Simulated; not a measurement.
Geometry optimisation, RKS B3LYP-D4/6-31G*.

The input (input.yaml):

```yaml
crystal:
  periodic: [false, false, false]
  atoms:
    - { symbol: C, position_ang: [-1.28773, 0.8019, -0.72191] }
    - { symbol: B, position_ang: [-0.53498, -0.4506, -0.139] }
    - { symbol: B, position_ang: [0.16151, -1.64165, 0.40385] }
    - { symbol: Si, position_ang: [1.38668, -0.16777, 0.6383] }
    - { symbol: H, position_ang: [-1.08627, 1.7177, -0.16404] }
    - { symbol: H, position_ang: [-1.02093, 1.00287, -1.76162] }
    - { symbol: H, position_ang: [-2.36834, 0.65526, -0.70304] }
    - { symbol: H, position_ang: [0.46745, -2.71321, 0.74279] }
    - { symbol: H, position_ang: [1.58271, 1.2892, 0.46232] }
    - { symbol: H, position_ang: [2.6999, -0.4937, 1.24235] }
basis:
  gaussian: { orbitals: "6-31G*" }
hamiltonian:
  xc: b3lyp
  dispersion: d4
relax:
  f_tol: 0.02
  max_steps: 50
```

Run as:

```bash
$ dft run input.yaml --threads 1 --pin off --max-ram 2048MiB --backend cpu --events-out ev --progress --plain --runs-dir out
```

Q: Where does it end, and by what steps?

A: The forces met the threshold. The force dipped under the threshold on the way, but the program's further checks kept it going. After 16 steps the energy has fallen by 0.302 eV; H6 moved furthest, 0.58 Å. Parted: B2–Si4.

```
step  energy less start (eV)  largest force component (eV/Å)  accepted
   0                  0.0000                           1.337       yes
   1                 -0.1340                           0.769       yes
   2                 -0.1825                           0.436       yes
   3                 -0.2073                           0.392       yes
   4                 -0.2390                           0.341       yes
   5                 -0.2370                           0.743        no
   6                 -0.2796                           0.188       yes
   7                 -0.2946                           0.114       yes
   8                 -0.2976                           0.102       yes
   9                 -0.2969                           0.155        no
  10                 -0.2993                           0.020       yes
  11                 -0.3000                           0.107       yes
  12                 -0.3008                           0.046       yes
  13                 -0.3013                           0.018       yes
  14                 -0.3017                           0.019       yes
  15                 -0.3018                           0.022       yes
  16                 -0.3018                           0.013       yes
```

```xyz
10
Properties=species:S:1:pos:R:3
C -1.382 0.793 -0.805
B -0.609 -0.425 -0.284
B 0.315 -1.498 0.305
Si 1.603 -0.243 0.871
H -0.828 1.715 -0.581
H -1.525 0.748 -1.893
H -2.369 0.877 -0.332
H 0.423 -2.668 0.467
H 1.485 1.230 0.678
H 2.887 -0.529 1.573
```

Run time: 2.4 min on 1 thread of Intel(R) Xeon(R) Processor @ 2.50GHz (Skylake/Cascade Lake), on a shared host, peak memory 0.15 GiB.
